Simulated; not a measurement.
The gradient vanishes at this geometry of CH6BN (point group Cs).

```xyz
9

C     -1.1426    -0.0211    -0.2959
B      0.1747     0.0638     0.5600
N      1.4434    -0.0202    -0.0247
H     -1.7754    -0.8552     0.0505
H     -1.7544     0.8854    -0.1542
H     -0.9755    -0.1502    -1.3767
H      0.1355     0.2053     1.7592
H      1.5879    -0.1394    -1.0231
H      2.3064     0.0316     0.5049
```
Charge 0, spin multiplicity 1.

**Question.** Minimum or saddle, according to PBE-D3(BJ)/def2-TZVP, restricted as run?

**Answer.** Minimum. Vibrational wavenumbers (cm⁻¹): 144, 348, 512, 568, 766, 816 (the lowest ones). The finite-difference Hessian keeps the D3 coordination weights fixed.
